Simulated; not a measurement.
Consider the ligand exchange at the In–C bond: `O=[CH][InH2]` + `CCO` → `CC[O][InH2]` + `C=O`.

Program: an electronic-structure code. Geometries: PBE0-D4/def2-TZVP. ΔE: electronic, gas phase. CCSD(T)/CBS adds triple-zeta CCSD(T) − MP2 to the extrapolated MP2 energy (def2 sets, frozen cores). This one scheme is used for every species. Functionals use def2-TZVPP. B3LYP here is the variant with VWN-RPA as its local correlation; programs differ in this. HSE06 is defined as in plane-wave codes. Elements past krypton have def2 core potentials. For In outer-core shells are correlated without core-valence functions, which leaves a few kJ/mol of doubt a bond. Each species was taken in one conformer, which may not be the lowest.

```tsv
level	ΔE (kJ/mol)	difference from CCSD(T)/CBS
PBE0-D4	-53.7	14.8
B3LYP-D4	-60.4	8.1
CAM-B3LYP-D4	-62.5	6.0
ωB97M-V	-58.6	9.9
B2PLYP	-62.2	6.3
BLYP	-53.7	14.8
HSE06	-50.2	18.3
HF/def2-QZVPP	-60.9	7.6
MP2/def2-QZVPP	-71.8	-3.3
SCS-MP2/def2-QZVPP	-70.8	-2.3
CCSD(T)/CBS	-68.5	0
```

Largest T1 diagnostic among the species: 0.017.

At CCSD(T), def2-SVP lies −3.0 kJ/mol from the extrapolated value and def2-TZVPP +5.6 kJ/mol. From BLYP to BHLYP (50 % exact exchange), in def2-TZVPP and without D4, ΔE moves by −4.2 kJ/mol.

CCSD(T)/CBS has its own doubt, a few kJ/mol and more with outer-core shells, so smaller differences from it don't rank the levels.

Wall-clock times of runs on species here (4 to 11 atoms): CCSD(T)/def2-SVP single point (4 runs), 0.3 to 11 s each; PBE0-D4/def2-TZVP vibrational analysis (4 runs), 4 s to 5.3 min each. They ran on 2 threads of Arm Neoverse V1 (where recorded). Some hosts were shared with other jobs. The program was a development build.
